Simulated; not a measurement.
Reactions of CH₇BSiZn, SMILES `C[SiH2][BH][ZnH]`.

Calculated with an electronic-structure code (gas phase, PBE0-D4/def2-TZVP geometries, no zero-point term in ΔE). CCSD(T)/CBS adds triple-zeta CCSD(T) − MP2 to the extrapolated MP2 energy (def2 sets, frozen cores). This one scheme is used for every species. Functionals use def2-TZVPP. B3LYP here is the variant with VWN-RPA as its local correlation; programs differ in this. Scalar relativity is left out up to krypton. Each species was taken in one conformer, which may not be the lowest. Close contacts that the SMILES don't draw, and that count in the energies: Cl···B 2.17 Å in `C[SiH2]BCCl`.

```
                                                                    reaction  ωB97X-V (eV)  CCSD/CBS(def2) (eV)  HF/CBS(def2) (eV)  B3LYP-D4 (eV)  CCSD(T)/CBS(def2) (eV)
                           `C[SiH2][BH][ZnH]` + NH₃ → `C[SiH2]BN` + `[ZnH2]`         -1.69                -1.61              -1.71          -1.72                   -1.61
     `C[SiH2][BH][ZnH]` + `FC([SiH3])S` → `C[SiH2]BS` + `F[CH]([SiH3])[ZnH]`         -1.41                -1.42              -1.36          -1.45                   -1.44
          `C[SiH2][BH][ZnH]` + `CO[SiH2]C` → `C[SiH2][O][ZnH]` + `CB[SiH2]C`         -1.98                -2.06              -2.08          -1.96                   -2.05
                `C[SiH2][BH][ZnH]` + `CB(C)C` → `C[B](C)[ZnH]` + `CB[SiH2]C`          0.20                 0.22               0.26           0.17                    0.21
`C[SiH2][BH][ZnH]` + `C#C[SiH2][AlH2]` → `C#CB[SiH2]C` + `[AlH2][SiH2][ZnH]`         -0.83                -0.81              -0.81          -0.92                   -0.83
                  `C[SiH2][BH][ZnH]` + propane → `B[SiH2]C` + `CC[CH2][ZnH]`          0.20                 0.20               0.23           0.21                    0.19
                  `C[SiH2][BH][ZnH]` + `COCO` → `CO[CH2][ZnH]` + `C[SiH2]BO`         -1.71                -1.74              -1.65          -1.77                   -1.76
      `C[SiH2][BH][ZnH]` + `C[SiH](F)CCl` → `C[SiH2]BCCl` + `C[SiH](F)[ZnH]`         -0.32                -0.28              -0.13          -0.36                   -0.33
          `C[SiH2][BH][ZnH]` + `B[SiH2]OC` → `B[SiH2]B[SiH2]C` + `C[O][ZnH]`          0.33                 0.35               0.53           0.31                    0.30
                     `C[SiH2][BH][ZnH]` + `NCF` → `FC[NH][ZnH]` + `B[SiH2]C`         -0.34                -0.35              -0.42          -0.32                   -0.35
```

Largest T1 diagnostic: 0.017, for `C[O][ZnH]`.

Wall-clock times of runs on species here (3 to 15 atoms): PBE0-D4/def2-TZVPP single point (29 runs), 0.46 to 6.5 s each on 2 to 4 threads; wB97X-V/def2-TZVPP single point (29 runs), 1.9 to 17 s each on 2 to 4 threads; PBE0-D4/def2-TZVP relaxation (29 runs), 2.4 s to 2.5 min each on 2 to 4 threads, plus one NVIDIA H100 GPU for one of the runs; PBE0-D4/def2-TZVP vibrational analysis (19 runs), 7.5 s to 4.1 min each on 2 to 4 threads, plus one NVIDIA H100 GPU for one of the runs. They ran on various AMD EPYC, Arm Neoverse and Intel Xeon processors (where recorded). Some hosts and some GPUs were shared, so the times are rough. The program was a development build.
